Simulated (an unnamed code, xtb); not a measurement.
Final energies of ClH5O2Si2 (drawn as O[Si](O)([SiH3])Cl), multiplicity 1 in kcal/mol relative to the start "torsions set: H6-O1-Si2-Cl5 = -60 deg, Cl5-Si2-O3-H7 = -60 deg, Cl5-Si2-Si4-H8 = -60 deg", each level at its own relaxed geometry (xtb for GFN2-xTB, else the unnamed code in def2-TZVP; the unnamed code runs restricted). Saddle points were followed down their imaginary modes. An optimiser finds the nearest stationary point, so a lower structure may exist.

The structure taken as zero, at PBE0/def2-TZVP:

```xyz
10

O     -0.4116     0.2630     1.8924
Si     0.0941     0.5529     0.3731
O      1.7042     0.8542     0.4108
Si    -0.5255    -1.2759    -0.9363
Cl    -0.8065     2.2545    -0.3993
H     -0.1525     0.8773     2.5833
H      2.0575     1.4591    -0.2437
H     -2.0028    -1.4298    -0.9291
H      0.1085    -2.5174    -0.4206
H     -0.0655    -1.0380    -2.3305
```
Charge 0, spin multiplicity 1.

Some of these ends are very flat (a mode under 20 cm⁻¹), so their symmetry is not resolved and earns no star.

```json
[
 {"start": "torsions set: H6-O1-Si2-Cl5 = -60 deg, Cl5-Si2-O3-H7 = 180 deg, Cl5-Si2-Si4-H8 = 0 deg", "ends at PBE0 as": "same bonds (C1); against the zero: another conformation, Cl–Si–O–H torsions 48/175° against 29/68°", "GFN2-xTB": "1.5", "PBE": "1.0", "PBE0": "1.0"},
 {"start": "torsions set: H6-O1-Si2-Cl5 = -60 deg, Cl5-Si2-O3-H7 = -60 deg, Cl5-Si2-Si4-H8 = -60 deg", "ends at PBE0 as": "same bonds (C1)", "GFN2-xTB": "0.0", "PBE": "0.0", "PBE0": "0.0"}
]
```
